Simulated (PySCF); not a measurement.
Species: C3H7GeNO.
InChI=1S/C3H7GeNO/c1-2-5-3(4)6/h2H,1,4H3/b5-2-

Torsions of this conformer, `[CH3:1]/[CH:2]=[N:3]\[C:4](=[O:5])[GeH3:6]`: C2–N3–C4–O5 -97°.

The closed-shell ground state was solved at several levels (PySCF, density fitting, gas phase). Isolated species at its GFN2-xTB geometry (one conformer only). Relativistic effects, spin–orbit coupling among them, are left out although an element past zinc is present.

```csv
level,basis functions,total energy (Eh),HOMO (eV),LUMO (eV),gap (eV),dipole (D)
CAM-B3LYP/def2-SVPD,197,-2325.0432,-8.37,-0.10,8.27,4.43
PBE0/pcSseg-1,161,-2324.6756,-6.93,-1.17,5.76,4.27
```

**Question.** What might B3LYP/pcJ-1 (pcSseg-1 on Ge) (246 basis functions) give for the same quantities?

**Answer.** Total energy -2325.3183 Eh, HOMO -6.70 eV, LUMO -1.40 eV, gap 5.30 eV, dipole 4.24 D.

**Question.** Over all these levels, which gives the widest orbital gap and which the narrowest?

**Answer.** CAM-B3LYP/def2-SVPD (range-separated hybrid) has the widest, 8.27 eV, and B3LYP/pcJ-1 (pcSseg-1 on Ge) (global hybrid, 20 % exact exchange) the narrowest, 5.30 eV. Functional and basis both differ between the two, so the spread mixes both effects.

**Question.** How far do the dipole and the HOMO energy spread over the levels?

**Answer.** The dipole runs from 4.24 to 4.43 D (mean 4.31 D) and the HOMO from -8.37 to -6.70 eV.

Time and hardware: 3 timed runs behind this (inputs of 13 atoms) took 31 to 86 s of wall time each, on one thread of Arm Neoverse N1. Of these: PBE0/pcSseg-1 NMR shielding, 31 s; TDDFT CAM-B3LYP/def2-SVPD, 72 s. Each time covers all that its run computed. The hosts were shared with other jobs, which can slow a run.
